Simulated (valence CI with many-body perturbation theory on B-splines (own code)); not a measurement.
## E1 line list for Pa⁸⁴⁺

Method: configuration interaction combined with many-body perturbation theory (CI+MBPT): five valence electrons over a frozen Dirac-Fock core [He], radial functions for each j: 9 s, 9 p, 8 d, 6 f, 3 g, 1 h, with the one-electron correlation potential Σ1 (screened to all orders), the two-electron term Σ2, the three-electron term Σ3, Breit, model QED; selected single and double excitations, second order for the rest (own B-spline code, finite nucleus).

The last digits are not significant, and no measured levels were compared; by estimate large intervals hold to a few tenths of a per cent, small ones and those within an open d or f shell to about a per cent. Among the levels kept, up to 1300 cm⁻¹ of a level comes from second order outside the variational space, and about a tenth of that is noise between levels of different J, which matters for small intervals.

Lines 1 to 50 of 264 in falling wavelength, among levels below 1405.1 Ry, chosen from the strongest by gf and those to the six lowest levels. Wavelengths and rates use the calculated energies. Electric multipoles are in the length gauge, E1 and E2 with the static RPA response of the core. Weak lines are less certain than strong ones. Lines between different terms over intervals too small for the method are left out, as are lines whose strength nearly cancels. The highest levels of a list are the least certain.

Levels are named by their leading jj configuration (3d3/2^4 stands for four electrons in 3d with j = 3/2), which in mixed levels can hold well under half, so a name can repeat and another be missing. Letters in brackets count levels of one name in rising energy.

| λ vac (Å) | Upper | Lower | A (s⁻¹) | S (a.u.) |
| --- | --- | --- | --- | --- |
| 77.37 | (2s 2p1/2^2 2p3/2 3p1/2) J=5/2 | (2s 2p1/2^2 2p3/2 3s) J=5/2 | 1.15e+10 | 1.58e-02 |
| 76.73 | (2s 2p1/2^2 2p3/2 3p1/2) J=3/2 [a] | (2s 2p1/2^2 2p3/2 3s) J=5/2 | 1.93e+10 | 1.72e-02 |
| 58.94 | (2s^2 2p1/2 2p3/2 3p1/2) J=3/2 [b] | (2s^2 2p1/2 2p3/2 3s) J=5/2 | 3.22e+10 | 1.30e-02 |
| 34.13 | (2s^2 2p1/2 2p3/2 3d5/2) J=3/2 [a] | (2s^2 2p1/2 2p3/2 3p3/2) J=3/2 [b] | 9.02e+10 | 7.07e-03 |
| 33.21 | (2s 2p1/2^2 2p3/2 3d5/2) J=5/2 | (2s 2p1/2^2 2p3/2 3p3/2) J=5/2 [a] | 1.08e+11 | 1.17e-02 |
| 33.03 | (2s 2p1/2^2 2p3/2 3d5/2) J=9/2 | (2s 2p1/2^2 2p3/2 3p3/2) J=7/2 | 2.36e+11 | 4.20e-02 |
| 32.72 | (2s 2p1/2^2 2p3/2 3d5/2) J=7/2 | (2s 2p1/2^2 2p3/2 3p3/2) J=5/2 [a] | 2.59e+11 | 3.58e-02 |
| 32.50 | (2s^2 2p1/2 2p3/2 3d5/2) J=7/2 [b] | (2s^2 2p1/2 2p3/2 3p3/2) J=5/2 [b] | 1.65e+11 | 2.23e-02 |
| 32.40 | (2s^2 2p1/2 2p3/2 3d5/2) J=5/2 [b] | (2s^2 2p1/2 2p3/2 3p3/2) J=3/2 [b] | 1.52e+11 | 1.53e-02 |
| 32.22 | (2s^2 2p1/2 2p3/2 3d5/2) J=7/2 [a] | (2s^2 2p1/2 2p3/2 3p3/2) J=5/2 [a] | 2.45e+11 | 3.23e-02 |
| 32.12 | (2s 2p1/2^2 2p3/2 3d5/2) J=9/2 | (2s^2 2p1/2 2p3/2 3d5/2) J=7/2 [b] | 9.19e+10 | 1.50e-02 |
| 32.10 | (2s 2p1/2^2 2p3/2 3d5/2) J=3/2 | (2s 2p1/2^2 2p3/2 3p3/2) J=1/2 [a] | 1.10e+11 | 7.20e-03 |
| 31.90 | (2s^2 2p1/2^2 3d5/2) J=5/2 | (2s^2 2p1/2^2 3p3/2) J=3/2 | 3.29e+11 | 3.16e-02 |
| 31.69 | (2s^2 2p1/2 2p3/2 3d5/2) J=9/2 | (2s^2 2p1/2 2p3/2 3p3/2) J=7/2 | 3.32e+11 | 5.22e-02 |
| 31.62 | (2s 2p1/2^2 2p3/2 3p3/2) J=7/2 | (2s^2 2p1/2 2p3/2 3p3/2) J=5/2 [b] | 9.00e+10 | 1.12e-02 |
| 31.40 | (2s 2p1/2^2 2p3/2 3d5/2) J=5/2 | (2s 2p1/2^2 2p3/2 3p3/2) J=3/2 [a] | 1.59e+11 | 1.46e-02 |
| 30.82 | (2s^2 2p1/2 2p3/2 3d5/2) J=5/2 [a] | (2s^2 2p1/2 2p3/2 3p3/2) J=3/2 [a] | 2.34e+11 | 2.03e-02 |
| 30.71 | (2s^2 2p1/2 2p3/2 3d5/2) J=3/2 [a] | (2s^2 2p1/2 2p3/2 3p3/2) J=1/2 [a] | 1.82e+11 | 1.04e-02 |
| 30.02 | (2s 2p1/2^2 2p3/2 3d5/2) J=7/2 | (2s 2p1/2^2 2p3/2 3p3/2) J=7/2 | 8.38e+10 | 8.95e-03 |
| 30.01 | (2s 2p1/2^2 2p3/2 3d5/2) J=3/2 | (2s 2p1/2^2 2p3/2 3p3/2) J=3/2 [a] | 1.73e+11 | 9.24e-03 |
| 28.73 | (2s 2p1/2^2 2p3/2 3p3/2) J=7/2 | (2s^2 2p1/2 2p3/2 3p3/2) J=7/2 | 9.36e+10 | 8.77e-03 |
| 28.49 | (2s^2 2p1/2 2p3/2 3d5/2) J=7/2 [b] | (2s^2 2p1/2 2p3/2 3p3/2) J=5/2 [a] | 6.37e+10 | 5.82e-03 |
| 27.81 | (2s 2p1/2^2 2p3/2 3p3/2) J=7/2 | (2s^2 2p1/2 2p3/2 3p3/2) J=5/2 [a] | 8.59e+10 | 7.29e-03 |
| 27.64 | (2s 2p1/2^2 2p3/2 3p3/2) J=3/2 [a] | (2s^2 2p1/2 2p3/2 3p3/2) J=3/2 [a] | 1.67e+11 | 6.96e-03 |
| 26.45 | (2s 2p1/2^2 2p3/2^2) J=5/2 | (2s^2 2p1/2 2p3/2^2) J=5/2 | 3.59e+10 | 1.96e-03 |
| 25.30 | (2s 2p1/2^2 2p3/2^2) J=5/2 | (2s^2 2p1/2 2p3/2^2) J=3/2 | 4.94e+10 | 2.37e-03 |
| 23.12 | (2s 2p1/2^2 2p3/2^2) J=1/2 | (2s^2 2p1/2 2p3/2^2) J=1/2 | 1.18e+11 | 1.44e-03 |
| 20.19 | (2s 2p1/2^2 2p3/2^2) J=3/2 | (2s^2 2p1/2 2p3/2^2) J=5/2 | 1.39e+11 | 2.27e-03 |
| 19.51 | (2s 2p1/2^2 2p3/2^2) J=3/2 | (2s^2 2p1/2 2p3/2^2) J=3/2 | 4.06e+10 | 5.96e-04 |
| 10.77 | (2s 2p1/2^2 2p3/2 3p3/2) J=5/2 [a] | (2s 2p1/2^2 2p3/2 3s) J=3/2 [b] | 7.31e+11 | 2.70e-03 |
| 10.39 | (2s^2 2p1/2 2p3/2 3d3/2) J=5/2 [b] | (2s^2 2p1/2 2p3/2 3p1/2) J=3/2 [b] | 4.60e+12 | 1.53e-02 |
| 10.34 | (2s^2 2p1/2 2p3/2 3d3/2) J=3/2 [b] | (2s^2 2p1/2 2p3/2 3p1/2) J=3/2 [b] | 4.82e+12 | 1.05e-02 |
| 10.33 | (2s^2 2p1/2 2p3/2 3d5/2) J=7/2 [a] | (2s 2p1/2^2 2p3/2 3s) J=5/2 | 8.70e+11 | 3.79e-03 |
| 10.22 | (2s^2 2p1/2 2p3/2 3d3/2) J=1/2 [b] | (2s^2 2p1/2 2p3/2 3p1/2) J=3/2 [b] | 5.85e+12 | 6.17e-03 |
| 10.14 | (2s^2 2p1/2 2p3/2 3d5/2) J=3/2 [b] | (2s 2p1/2^2 2p3/2 3s) J=3/2 [a] | 2.64e+12 | 5.43e-03 |
| 10.13 | (2s^2 2p1/2 2p3/2 3d3/2) J=5/2 [a] | (2s^2 2p1/2 2p3/2 3p1/2) J=5/2 | 1.73e+12 | 5.31e-03 |
| 10.12 | (2s 2p1/2^2 2p3/2 3d3/2) J=5/2 [a] | (2s 2p1/2^2 2p3/2 3p1/2) J=3/2 [a] | 3.82e+12 | 1.17e-02 |
| 10.11 | (2s 2p1/2^2 2p3/2 3d3/2) J=5/2 [a] | (2s 2p1/2^2 2p3/2 3p1/2) J=5/2 | 4.37e+12 | 1.34e-02 |
| 10.09 | (2s 2p1/2^2 2p3/2 3d3/2) J=3/2 [b] | (2s 2p1/2^2 2p3/2 3p1/2) J=3/2 [b] | 3.53e+12 | 7.16e-03 |
| 10.09 | (2s 2p1/2^2 2p3/2 3d3/2) J=3/2 [b] | (2s 2p1/2^2 2p3/2 3p1/2) J=1/2 | 4.52e+12 | 9.15e-03 |
| 10.08 | (2s^2 2p1/2 2p3/2 3p3/2) J=1/2 [a] | (2s^2 2p1/2 2p3/2 3s) J=3/2 [b] | 2.66e+12 | 2.69e-03 |
| 10.07 | (2s 2p1/2^2 2p3/2 3d3/2) J=5/2 [b] | (2s 2p1/2^2 2p3/2 3p1/2) J=3/2 [b] | 8.34e+12 | 2.52e-02 |
| 10.06 | (2s^2 2p1/2^2 3d3/2) J=3/2 | (2s^2 2p1/2^2 3p1/2) J=1/2 | 8.28e+12 | 1.66e-02 |
| 10.06 | (2s 2p1/2^2 2p3/2 3d3/2) J=3/2 [a] | (2s 2p1/2^2 2p3/2 3p1/2) J=3/2 [a] | 6.64e+12 | 1.33e-02 |
| 10.05 | (2s 2p1/2^2 2p3/2 3p3/2) J=3/2 [a] | (2s 2p1/2^2 2p3/2 3s) J=3/2 [a] | 6.24e+12 | 1.25e-02 |
| 10.04 | (2s 2p1/2^2 2p3/2 3d3/2) J=3/2 [a] | (2s 2p1/2^2 2p3/2 3p1/2) J=5/2 | 1.76e+12 | 3.51e-03 |
| 10.04 | (2s^2 2p1/2 2p3/2 3p3/2) J=3/2 [a] | (2s^2 2p1/2 2p3/2 3s) J=3/2 [b] | 6.10e+12 | 1.22e-02 |
| 10.04 | (2s^2 2p1/2 2p3/2 3d3/2) J=5/2 [a] | (2s^2 2p1/2 2p3/2 3p1/2) J=3/2 [a] | 6.49e+12 | 1.94e-02 |
| 10.03 | (2s^2 2p1/2 2p3/2 3d3/2) J=3/2 [a] | (2s^2 2p1/2 2p3/2 3p1/2) J=3/2 [a] | 3.20e+12 | 6.37e-03 |
| 10.03 | (2s 2p1/2^2 2p3/2 3d3/2) J=7/2 | (2s 2p1/2^2 2p3/2 3p1/2) J=5/2 | 8.26e+12 | 3.29e-02 |

Timing: the run behind this took 2.8 min of wall time on one thread of Arm Neoverse V1. The host was shared with other jobs, which can slow a run.
